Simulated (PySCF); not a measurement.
C4H9 (SMILES [CH2]CCC), doublet, at a GFN2-xTB geometry. Base run: TPSS/STO-3G run with PySCF.

Here is a job for PySCF.
```python
from pyscf import gto, scf, dft

mol = gto.M(
    atom='''
C     1.92236903    0.44432928    0.10233167
C     0.53467094    0.50136917   -0.37871364
C    -0.38979517   -0.47409389    0.39311958
C    -1.82234980   -0.40351945   -0.11607542
H     2.59764591   -0.30104785   -0.27089720
H     2.22706318    1.01997872    0.95478395
H     0.13001771    1.50944276   -0.25395008
H     0.48794411    0.23353260   -1.43777111
H    -0.00533586   -1.48928432    0.27881208
H    -0.36087593   -0.22188073    1.45474050
H    -2.45553546   -1.09415744    0.43684445
H    -2.22283514    0.60086320    0.00442599
H    -1.86745855   -0.66595757   -1.17096169
''',
    basis='sto-3g',
    spin=1,
    verbose=4,
)

mf = dft.UKS(mol)
mf.xc = 'tpss'
mf.kernel()
mf.analyze()
```

Variants of this job, named by their change:

| change | ΔE vs base (µEh) | grid points | electrons on the grid |
|---|---|---|---|
| base | 0.0 | 144744 | 32.99995 |
| grids.prune = dft.gen_grid.treutler_prune | 11.9 | 123720 | 32.99995 |
| grids.radi_method = mura_knowles | 0.4 | 138480 | 32.99995 |
| grids.atom_grid = (50, 194) | -30.7 | 86120 | 33.00009 |
| grids.level = 1 | -96.6 | 42968 | 33.00010 |
| grids.level = 2 | 0.9 | 93184 | 32.99995 |
| grids.prune = dft.gen_grid.sg1_prune | 40.9 | 64120 | 33.00012 |
| grids.level = 5 | -7.9 | 383776 | 33.00000 |
| grids.level = 7 | -7.8 | 797512 | 33.00000 |
| grids.radi_method = delley | -0.1 | 156912 | 32.99995 |
| grids.becke_scheme = stratmann | -3.3 | 144744 | 32.99996 |

Open shells are given as the SCF converged; they aren't shown to be the lowest states, and a large step between rows can be another state.
